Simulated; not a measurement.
Reaction (ligand exchange at the Si–C bond): `O[SiH](O)C[SiH](O)Cl` + HBr → `O[SiH](Cl)Br` + `C[SiH](O)O`

Computed with an electronic-structure code on PBE0-D4/def2-TZVP structures; ΔE is electronic, products minus reactants. CBS: MP2 limit from def2 TZ/QZ plus the TZ coupled-cluster correction, frozen cores. Functionals use def2-TZVPP. B3LYP here is the variant with VWN-RPA as its local correlation; programs differ in this. For Br outer-core shells are correlated without core-valence functions, which leaves a few kJ/mol of doubt a bond. Scalar relativity is left out up to krypton. One conformer a species, not always the lowest.

```json
{"level": "PBE-D4", "ΔE (kJ/mol)": "-56.4", "difference from CCSD(T)/CBS": "4.1"}
{"level": "r2SCAN-D4", "ΔE (kJ/mol)": "-60.6", "difference from CCSD(T)/CBS": "-0.1"}
{"level": "PBE0-D4", "ΔE (kJ/mol)": "-57.8", "difference from CCSD(T)/CBS": "2.7"}
{"level": "B3LYP-D4", "ΔE (kJ/mol)": "-57.2", "difference from CCSD(T)/CBS": "3.3"}
{"level": "ωB97X-V", "ΔE (kJ/mol)": "-58.2", "difference from CCSD(T)/CBS": "2.3"}
{"level": "ωB97M-V", "ΔE (kJ/mol)": "-57.0", "difference from CCSD(T)/CBS": "3.5"}
{"level": "B2PLYP", "ΔE (kJ/mol)": "-66.6", "difference from CCSD(T)/CBS": "-6.1"}
{"level": "PBE", "ΔE (kJ/mol)": "-65.6", "difference from CCSD(T)/CBS": "-5.1"}
{"level": "B3LYP", "ΔE (kJ/mol)": "-71.5", "difference from CCSD(T)/CBS": "-11.0"}
{"level": "HF/def2-TZVPP", "ΔE (kJ/mol)": "-82.3", "difference from CCSD(T)/CBS": "-21.8"}
{"level": "MP2/def2-TZVPP", "ΔE (kJ/mol)": "-59.5", "difference from CCSD(T)/CBS": "1.0"}
{"level": "CCSD(T)/def2-TZVPP", "ΔE (kJ/mol)": "-54.8", "difference from CCSD(T)/CBS": "5.7"}
{"level": "HF/def2-QZVPP", "ΔE (kJ/mol)": "-82.8", "difference from CCSD(T)/CBS": "-22.3"}
{"level": "MP2/def2-QZVPP", "ΔE (kJ/mol)": "-63.0", "difference from CCSD(T)/CBS": "-2.5"}
{"level": "MP2/CBS(def2)", "ΔE (kJ/mol)": "-65.3", "difference from CCSD(T)/CBS": "-4.8"}
{"level": "CCSD/CBS(def2)", "ΔE (kJ/mol)": "-64.2", "difference from CCSD(T)/CBS": "-3.7"}
{"level": "CCSD(T)/CBS", "ΔE (kJ/mol)": "-60.5", "difference from CCSD(T)/CBS": "0"}
```

Largest T1 diagnostic among the species: 0.011.

The D4 term adds +14.3 kJ/mol with B3LYP and +8.4 kJ/mol with PBE0; it sums over pairs of atoms, weighted by their polarisabilities, and B3LYP, whose exchange is more repulsive, gets the larger term. In def2-TZVPP, CCSD(T) changes the Hartree–Fock value by +27.5 kJ/mol (the triples alone add +3.7 kJ/mol) and MP2 changes it by +22.8 kJ/mol.

CCSD(T)/CBS has its own doubt, a few kJ/mol and more with outer-core shells, so smaller differences from it don't rank the levels.

Wall-clock times of runs on species here (2 to 14 atoms): PBE-D4/def2-TZVPP single point (4 runs), 0.55 to 11 s each on 2 threads, plus one NVIDIA H100 GPU for one of the runs; B3LYP-D4/def2-TZVPP single point (4 runs), 0.55 to 14 s each on 2 threads, plus one NVIDIA H100 GPU for one of the runs; B97M-V/def2-TZVPP single point (3 runs), 1.4 to 13 s each on 2 threads; wB97M-V/def2-TZVPP single point (4 runs), 1.5 to 18 s each on 2 threads, plus one NVIDIA H100 GPU for one of the runs; PBE0-D4/def2-TZVP relaxation (4 runs), 2.5 to 84 s each on 2 threads, plus one NVIDIA H100 GPU for one of the runs; PBE0-D4/def2-TZVP vibrational analysis (3 runs), 3.5 s to 2.2 min each on 2 threads. The processor was AMD EPYC 7R13 (where recorded). Some hosts and some GPUs were shared with other jobs. The program was a development build.
